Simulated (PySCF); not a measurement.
A GIAO shielding run with PySCF 2.14.0 with density-fitted response routines (density fitting, scalar relativity only through the core potential, gas phase) on `[F][W]([F])(=[S])=[S]`, F2S2W:

```
{"job": {"kind": "nmr", "xc": "PBE0", "basis": {"default": "pcSseg-1", "W": "def2-TZVP"}}, "charge": 0, "multiplicity": 1}
W     -0.093078     0.000592    -0.061743
S     -0.039426    -0.019880     2.054418
S      1.911743     0.010845    -0.735221
F     -0.893406     1.575991    -0.613426
F     -0.885832    -1.567538    -0.644028
```

Hardware: 1 thread of an x86-64 server CPU, shared host. The job also computes population analyses, field gradients.

Q: How large is the calculation?

A: 64 electrons, 122 basis functions and 703 auxiliary functions.

Q: How long does it take?

A: 14 s of wall time, with 14 SCF cycles and 6 response iterations. Times on a shared host scatter by some tens of per cent.

Q: And these other runs on the same molecule and hardware: GIAO shielding at wB97X-D/pcSseg-1 (def2-TZVP on W)?

A: wB97X-D/pcSseg-1 (def2-TZVP on W): 122 functions, 18 s.
